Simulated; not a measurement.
The cerium ion Ce2+, configuration [Kr] 4d10 4f3 5s1 5p6 (not the ground configuration). All-electron calculation, Dirac Kohn-Sham, PBE, spin-unpolarised, spherical densities, point nucleus; open shells fill j = l - 1/2 first. Program: a radial shooting solver on a logarithmic mesh with Libxc functionals.

Spin-orbit splittings of the eigenvalues, e(l+1/2) - e(l-1/2), with zeta = 2 splitting/(2l+1) and mean radii in bohr:

| shell | occ. | splitting (eV) | zeta (eV) | <r> j=l-1/2 | <r> j=l+1/2 |
|---|---|---|---|---|---|
| 2p | 6 | 446.7 | 297.8 | 0.08794 | 0.09414 |
| 3p | 6 | 87.84 | 58.56 | 0.2680 | 0.2801 |
| 3d | 10 | 18.88 | 7.550 | 0.2512 | 0.2550 |
| 4p | 6 | 18.62 | 12.42 | 0.6593 | 0.6871 |
| 4d | 10 | 3.223 | 1.289 | 0.7471 | 0.7573 |
| 4f | 3 | 0.2640 | 0.07542 | 1.294 | 1.314 |
| 5p | 6 | 2.533 | 1.689 | 1.749 | 1.830 |

Time and hardware: the calculation behind this took 0.17 s on one thread (processor not recorded).
